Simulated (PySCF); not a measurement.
PySCF 2.14 output of an unrestricted PBEsol calculation on a single atom or ion in cc-pVDZ-X2C, with the spin-free X2C one-electron Hamiltonian (Gaussian nucleus):

```
SCF conv_tol = 1e-09
number electrons alpha = 51  beta = 46
    J. P. Perdew, A. Ruzsinszky, G. I. Csonka, O. A. Vydrov, G. E. Scuseria, L. A. Constantin, X. Zhou, and K. Burke.,  Phys. Rev. Lett. 100, 136406 (2008)
    J. P. Perdew, A. Ruzsinszky, G. I. Csonka, O. A. Vydrov, G. E. Scuseria, L. A. Constantin, X. Zhou, and K. Burke.,  Phys. Rev. Lett. 100, 136406 (2008)
cycle= 1 E= -32070.551368005  delta_E= -0.0235  |g|= 0.232  |ddm|= 0.973
cycle= 2 E= -32070.5260023779  delta_E= 0.0254  |g|= 0.441  |ddm|= 0.471
cycle= 3 E= -32070.5608131963  delta_E= -0.0348  |g|= 0.00921  |ddm|= 0.309
cycle= 4 E= -32070.5608335589  delta_E= -2.04e-05  |g|= 0.00128  |ddm|= 0.0124
cycle= 5 E= -32070.5608342048  delta_E= -6.46e-07  |g|= 0.000218  |ddm|= 0.00332
cycle= 6 E= -32070.5608342668  delta_E= -6.2e-08  |g|= 6.25e-05  |ddm|= 0.00111
cycle= 7 E= -32070.5608342769  delta_E= -1.01e-08  |g|= 2.17e-05  |ddm|= 0.000464
cycle= 8 E= -32070.5608342779  delta_E= -1.01e-09  |g|= 3.29e-06  |ddm|= 0.000173
cycle= 9 E= -32070.5608342779  delta_E= 1.46e-11  |g|= 1.83e-07  |ddm|= 1.72e-05
converged SCF energy = -32070.5608342779  <S^2> = 8.7562948  2S+1 = 6.0020979
```

The run itself started from symmetry-adapted Hartree-Fock orbitals and held the occupation by maximum overlap, on a logarithmic radial grid, so the iterations belong to that start.

Task: Which element, charge and spin multiplicity is this?

Result: Bk (berkelium, neutral), multiplicity 6; the state was [Rn] 5f9 7s2, one real determinant.

⟨L²⟩ = 24.02 against 30 for a pure H term, so this real determinant mixes terms. Spin-orbit coupling, absent here, splits the open shell strongly.
